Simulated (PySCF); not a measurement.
All values below come from ωB97X-D3(BJ)/def2-TZVP // PBE0-D3(BJ)/def2-SVP (PySCF). Isolated molecules, 0 K electronic values unless said otherwise. One relaxed conformer stands for a flexible species; it need not be the lowest. Excitations are Tamm–Dancoff values on a coarser integration grid. The basis has no diffuse functions, so Rydberg states are missing or too high.

Reference species (SMILES): `Bc1ccc2cccccc1-2` (neutral, multiplicity 1).

The S1–T1 gap (TDA) is 0.43 eV and the HOMO–LUMO gap is 7.49 eV.

Changed species: `c1ccc2cccc-2c(B)c1`.

Problem. What does the change do to the S1–T1 gap (TDA) and HOMO–LUMO gap?

Solution. the S1–T1 gap (TDA) rises by 0.10 eV, to 0.53 eV; the HOMO–LUMO gap falls by 0.79 eV, to 6.70 eV.
